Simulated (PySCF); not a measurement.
Al(F)(Me)2(OH2) (C2H8AlFO), SMILES O.[CH3][Al]([F])[CH3] (of its parts, which are bonded in the computed structure), neutral, multiplicity 1.

Coordinates come from a B3LYP-D3(BJ)/def2-SVP optimisation. The structure was generated by enumeration; whether it is a known compound was not checked.

Level of theory: PySCF with PBE0/def2-TZVP.

Gas-phase values at a fixed geometry.

Computed frontier levels, gap, dipole moment and polarisability:
| Item | Value |
|---|---|
| highest occupied level | -7.30 eV |
| lowest empty level | -0.26 eV |
| orbital gap | 7.04 eV |
| dipole moment | 3.68 D |
| quadrupole, principal values (traceless, Buckingham form, about the centre of nuclear charge) | -8.19, -4.92, 13.11 D·Å |
| mean static polarisability | 55.6 bohr³ (8.23 Å³) |
| polarisability, principal values | 50.1, 54.8, 61.8 bohr³ |
